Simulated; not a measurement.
`C[O][Ga]([F])[F]` + H₂S → `C[O][Ga]([F])[SH]` + H–F at 500 K and 1 bar (ligand exchange at a Ga–F bond).

Isolated molecules relaxed with PBE0-D4/def2-TZVP; ΔE leaves out vibrations. CBS: MP2 limit from def2 TZ/QZ plus the TZ coupled-cluster correction, frozen cores. This one scheme is used for every species. For Ga outer-core shells are correlated without core-valence functions, which leaves a few kJ/mol of doubt a bond. Scalar relativity is left out up to krypton. Each species was taken in one conformer, which may not be the lowest.

```json
{"species": "`C[O][Ga]([F])[F]`", "CCSD(T)/CBS energy (Eh)": "-2238.65049", "H − E (kJ/mol)": "163.6", "S (J/(mol·K))": "414.7"}
{"species": "H₂S", "CCSD(T)/CBS energy (Eh)": "-398.97279", "H − E (kJ/mol)": "57.0", "S (J/(mol·K))": "224.0"}
{"species": "`C[O][Ga]([F])[SH]`", "CCSD(T)/CBS energy (Eh)": "-2537.23701", "H − E (kJ/mol)": "188.5", "S (J/(mol·K))": "442.5"}
{"species": "H–F", "CCSD(T)/CBS energy (Eh)": "-100.39570", "H − E (kJ/mol)": "39.4", "S (J/(mol·K))": "188.7"}
```

H − E and S are ideal-gas, rigid-rotor, harmonic terms from PBE0-D4/def2-TZVP, for one conformer and one mirror image of each species. 1 Eh = 2625.50 kJ/mol, R = 8.31446 J/(mol·K).

Q: By hand: ΔE, ΔH, ΔS and ΔG.

A: ΔE = (-2537.23701) + (-100.39570) − (-2238.65049) − (-398.97279) = -0.00943 Eh = -24.8 kJ/mol. Δ(H − E) = 188.5 + 39.4 − 163.6 − 57.0 = 7.3, so ΔH = -17.5 kJ/mol. ΔS = 442.5 + 188.7 − 414.7 − 224.0 = -7.5 J/(mol·K). ΔG = -17.5 − 500 × (-7.5)/1000 = -13.8 kJ/mol.

Q: By hand: the equilibrium constant, and the temperature at which ΔG would vanish if ΔH and ΔS stayed fixed.

A: log₁₀ K = −ΔG/(RT ln 10) = 1.4. ΔG = 0 at ΔH/ΔS = 2333 K, though so small a ΔS makes that figure unsure.

The number of gas molecules stays the same, so ΔS is small and ΔH decides. A doubt of 5 kJ/mol in ΔE shifts log₁₀ K by 0.5 here. Other conformers and mirror images would add mixing entropy, several J/(mol·K) or more a flexible species. Modes under 60 cm⁻¹, often nearly free rotors, make the harmonic entropy too high. These are equilibria of isolated gas molecules and say nothing of rates. Largest T1 diagnostic: 0.014 (customary marks: 0.02 for closed shells, 0.045 for open ones).

Wall-clock times of runs on species here (2 to 9 atoms): PBE0-D4/def2-TZVP relaxation (4 runs), 0.6 s to 2 min each on 2 to 4 threads, plus one NVIDIA H100 GPU for one of the runs; PBE0-D4/def2-TZVP vibrational analysis (4 runs), 1.2 s to 5.2 min each on 2 to 4 threads, plus one NVIDIA H100 GPU for one of the runs. The processor was AMD EPYC 7R13 (where recorded). Some hosts and some GPUs were shared, and the program was a development build.
